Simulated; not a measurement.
Results of a calculation; reference values are marked as such.
These are the eigenvalues of the occupied orbitals of an atom or ion with whole-number occupations (hartree). Level of theory: scalar-relativistic Kohn-Sham, r2SCAN, spin-polarised, spherical densities, finite nucleus; meta-GGA in the generalised Kohn-Sham scheme; Fermi nuclear charge, rms radius of each element as measured or else 0.836 A^(1/3) + 0.57 fm (a radial shooting solver on a logarithmic mesh with Libxc functionals).

orbital  eigenvalue
1s up     -4005.345
1s down   -4005.343
2s up     -876.1935
2s down   -874.7037
2p up     -765.7458
2p down   -764.5121
3s up     -330.1507
3s down   -328.4868
3p up     -298.3629
3p down   -296.6956
3d up     -272.3930

Which element is it, and in what charge state? The configuration may be excited. Open shells, if any, are filled with parallel spins first.

Answer. Z = 88, radium, charge +65: Ra65+ in [Ar] 3d5. The list shows which subshells hold electrons but not how many an open one holds; the 1s level, -4005.3 hartree, gives Z - s = 89.5 by -(Z - s)^2/2, which with screening and relativity narrows Z to a few neighbours, and the depths of the outer levels then fix element, charge and occupations together.

Run time: the run behind this needed 0.12 s (wall time) on one thread (processor not recorded).
